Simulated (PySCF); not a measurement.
# 33S chemical shifts

Averaged over atoms made equivalent by symmetry, fast rotation or ring inversion, non-relativistic Hamiltonian, no solvent, one computed conformer. NMR shieldings at PBE0/pcSseg-1/GIAO; structure optimised with GFN2-xTB; PySCF 2.14.

Shieldings were converted by a linear fit to measured shifts: 33S (scatter 33.3 ppm rms vs sulfate, solution or neat liquid). Occasional misses reach two or three times the rms, and more in compound classes unlike the fitted ones.

Q: Give the 33S shifts of `O=S(=O)(O)[C@@H]1CS[C@H]1O[SiH3]`, `C[C@@H]1CCCC[P@H]1=S`, `N#CSc1cccs1`, `CC(=S)[SiH]1SCCS1`, `C=C(F)c1cncs1`.

A: 
| compound | environment | δ (ppm) |
| --- | --- | --- |
| [O:1]=[S:2](=[O:3])([OH:4])[C@@H:5]1[CH2:6][S:7][C@H:8]1[O:9][SiH3:10] | S2: sulfonyl sulfur | -12 |
| [O:1]=[S:2](=[O:3])([OH:4])[C@@H:5]1[CH2:6][S:7][C@H:8]1[O:9][SiH3:10] | S7: sulfide sulfur | -254 |
| C[C@@H]1CCCC[P@H]1=S | sulfur bonded to P | -572 |
| [N:1]#[C:2][S:3][c:4]1[cH:5][cH:6][cH:7][s:8]1 | S8: aromatic ring sulfur | -92 |
| [N:1]#[C:2][S:3][c:4]1[cH:5][cH:6][cH:7][s:8]1 | S3: sulfide sulfur | -291 |
| [CH3:1][C:2](=[S:3])[SiH:4]1[S:5][CH2:6][CH2:7][S:8]1 | S3: thione sulfur | 1088 |
| [CH3:1][C:2](=[S:3])[SiH:4]1[S:5][CH2:6][CH2:7][S:8]1 | S5/8: sulfur bonded to C, Si, in a 5-membered ring (×2) | -406 |
| C=C(F)c1cncs1 | aromatic ring sulfur | -60 |

Q: Order these by 33S shift, lowest first.
A. CC(C)[P@@H](=S)C1CC1
B. C[S@@](=O)[C@@H]1[SiH2][SiH2][SiH2]C1=O
C. CP1(=S)CCCCC1
D. CC[P@@]1(=S)[C@H](C)[C@@H]1C
E. C[C@@H]1CC[P@@H](=S)[C@@H]1C

A: D (-697 ppm, sulfur bonded to P), A (-627 ppm, sulfur bonded to P), E (-569 ppm, sulfur bonded to P), C (-513 ppm, sulfur bonded to P), B (-34 ppm, sulfoxide sulfur).

Cost: 10 timed runs behind this (PBE0/pcSseg-1 NMR shielding; inputs of 11 to 21 atoms) needed 19 s to 2.5 min of wall time each (median 66 s), on one thread of various Arm Neoverse and Intel Xeon processors (where recorded). Some hosts were shared, so the times are rough.
